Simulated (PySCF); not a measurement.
C7H13Ga.
Z-matrix (Å and degrees, PBE0-D3(BJ)/def2-SVP geometry), rows numbered from 1:
```
C 
C   1  1.3433
C   2  1.4887  1  126.15
Ga  3  1.9861  2   97.34  1   -82.90
C   4  1.9872  3  131.17  2    96.47
C   5  1.5359  4  101.00  3  -158.31
C   6  1.5390  5  111.35  4   -36.18
C   7  1.5358  6  111.29  5    52.17
H   1  1.0954  2  121.55  3    -4.93
H   1  1.0923  2  121.27  3   176.50
H   2  1.0982  1  117.66  3  -174.86
H   3  1.0994  2  112.66  1    32.38
H   3  1.0977  2  112.69  1   157.62
H   5  1.1002  4  115.62  3   -35.74
H   5  1.1053  4  109.34  3    84.61
H   6  1.1055  5  109.04  4    83.29
H   6  1.1039  5  112.05  4  -159.73
H   7  1.1059  6  108.30  5   -67.82
H   7  1.1039  6  109.93  5   177.01
H   8  1.1054  4  108.57  3    66.75
H   8  1.1002  4  116.48  3   -53.61
```

The closed-shell ground state was solved at several levels (PySCF, density fitting, gas phase). The calculation is non-relativistic and has no spin–orbit coupling, an omission that weighs most on gallium.

```tsv
level	basis functions	total energy (Eh)	HOMO (eV)	LUMO (eV)	gap (eV)	dipole (D)
PBE0/pcSseg-1	225	-2198.5662	-6.62	-0.73	5.89	0.65
PBE/pcSseg-1	225	-2198.4935	-5.56	-1.55	4.01	0.58
```

(1) Estimate the row for PBE0/def2-SVPD, a basis of 282 functions; the other rows only guide the guess.

(2) Over all these levels, which gives the widest orbital gap and which the narrowest?

(3) How far do the dipole and the HOMO energy spread over the levels?

Results:

(1) Total energy -2198.3786 Eh, HOMO -6.59 eV, LUMO -0.76 eV, gap 5.83 eV, dipole 0.67 D.

(2) PBE0/pcSseg-1 (global hybrid, 25 % exact exchange) has the widest, 5.89 eV, and PBE/pcSseg-1 (GGA) the narrowest, 4.01 eV. The two share the basis. From the narrowest to the widest the HOMO moves by -1.06 eV and the LUMO by +0.82 eV.

(3) The dipole runs from 0.58 to 0.67 D (mean 0.63 D) and the HOMO from -6.62 to -5.56 eV.

One conformer stands for the species.

Wall time of the runs with 21 atoms in the input: PBE0/pcSseg-1 NMR shielding, 88 s; PBE/pcSseg-1 NMR shielding, 1.7 min; TDDFT PBE0/def2-SVPD, 8.9 min. They ran on one thread of Arm Neoverse N1. The times give a sense of scale, and aren't a controlled comparison. The hosts were shared, so the times are rough.
